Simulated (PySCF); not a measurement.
Compound: C4H4F2OS2.
Z-matrix (Å and degrees, GFN2-xTB geometry), rows numbered from 1:
```
C 
S   1  1.8432
O   2  1.4555  1  105.55
C   2  1.8720  1   94.31  3  -105.77
C   4  1.2937  2  119.27  1   -87.72
S   5  1.5518  4  174.89  2     2.17
C   4  1.4904  2  112.85  1    91.89
F   7  1.3512  4  112.41  2   138.01
F   7  1.3635  4  111.10  2  -103.72
H   1  1.0855  2  107.62  3   -68.37
H   1  1.0838  2  108.19  3   172.32
H   1  1.0848  2  109.73  3    51.18
H   7  1.1028  4  110.48  2    16.21
```

Theory: CAM-B3LYP/def2-SVPD in PySCF (dipole) on a GFN2-xTB geometry, gas phase.

Masses are those of the commonest isotopes; rigid-rotor values at the optimised geometry. The values belong to one conformer with, in the numbering `[CH3:1][S@:2](=[O:3])[C:4](=[C:5]=[S:6])[CH:7]([F:8])[F:9]`, C1–S2–C4–C5 -88°, S2–C4–C7–F8 138°.

(1) Give the principal moments of inertia and the rotational constants in MHz.

(2) What kind of rotor is it?

(3) What does the inertial defect say?

(4) Where do the levels up to J = 5 lie, in K?

(5) Which lines would a microwave search look for?

(6) Estimate the classical rotational partition function at 50 K, 100 K and 500 K.

Results:

(1) Ia = 403.40, Ib = 539.88, Ic = 767.24 u·Å²; 505379 MHz·u·Å²/I gives A = 1253, B = 936.1, C = 658.7 MHz.

(2) An asymmetric top. Ray's parameter κ = (2B − A − C)/(A − C) = -0.066; −1 is the prolate and +1 the oblate limit.

(3) Not planar: Δ = Ic − Ia − Ib = -176.04 u·Å². For a rigid frame Δ = −2 Σ m c², so Σ m c² = 88.02 u·Å² lies off the ab plane: 9.00 from hydrogen and 79.02 from heavier atoms. The atom farthest from that plane is 1.90 Å away.

(4) Above 0(0,0), as E/k:
J = 1: 1(0,1) 0.077, 1(1,1) 0.092, 1(1,0) 0.105
J = 2: 2(0,2) 0.224, 2(1,2) 0.232, 2(1,1) 0.271, 2(2,1) 0.317, 2(2,0) 0.323
J = 3: 3(0,3) 0.435, 3(1,3) 0.438, 3(1,2) 0.516, 3(2,2) 0.547, 3(2,1) 0.571, 3(3,1) 0.659, 3(3,0) 0.661
J = 4: 4(0,4) 0.709, 4(1,4) 0.710, 4(1,3) 0.832, 4(2,3) 0.848, 4(2,2) 0.904, 4(3,2) 0.973, 4(3,1) 0.984, 4(4,1) 1.120, 4(4,0) 1.120
J = 5: 5(0,5) 1.045, 5(1,5) 1.045, 5(1,4) 1.212, 5(2,4) 1.218, 5(2,3) 1.318, 5(3,3) 1.364, 5(3,2) 1.397, 5(4,2) 1.515, 5(4,1) 1.518, 5(5,1) 1.700, 5(5,0) 1.700
Those of J = 1 are B + C, A + C and A + B.

(5) The dipole components are |μa| = 0.98 D, |μb| = 3.16 D, |μc| = 1.61 D. Intensities carry the squares of the components, which stand as 0.10 : 1.00 : 0.26 (a : b : c). Some lines, for components of 0.1 D or more:

```tsv
type	branch	J(Ka,Kc)	MHz	lower level (cm⁻¹)
b	Q	2(2,0) ← 2(1,1)	1069	0.189
b	Q	4(2,2) ← 4(1,3)	1501	0.578
b	Q	3(1,2) ← 3(0,3)	1686	0.303
b	Q	4(1,3) ← 4(0,4)	2573	0.493
b	R	2(1,2) ← 1(0,1)	3229	0.053
b	Q	5(5,0) ← 5(4,1)	3793	1.055
a	R	3(2,1) ← 2(2,0)	5163	0.224
b	R	3(2,2) ← 2(1,1)	5734	0.189
a	R	4(2,3) ← 3(2,2)	6282	0.380
a	R	4(3,2) ← 3(3,1)	6546	0.458
b	R	3(3,0) ← 2(2,1)	7160	0.220
```

(6) Point group C1, symmetry number σ = 1; q = (√π/σ)·√((kT/h)³/(ABC)), k/h = 20836.6 MHz/K: 67800 at 50 K, 192000 at 100 K, 2140000 at 500 K.

No GFN2-xTB frequencies stand behind this structure, so it isn't proved a minimum. Zero-point vibration and centrifugal distortion are left out. A rigid rotor knows nothing of internal rotation, which can split or shift real lines.

The TDDFT CAM-B3LYP/def2-SVPD run behind this (13 atoms in its input) took 90 s (wall time) on one thread of Intel Xeon Platinum 8259CL, with a peak memory of 1.1 GiB. The host was shared, so the time is rough.
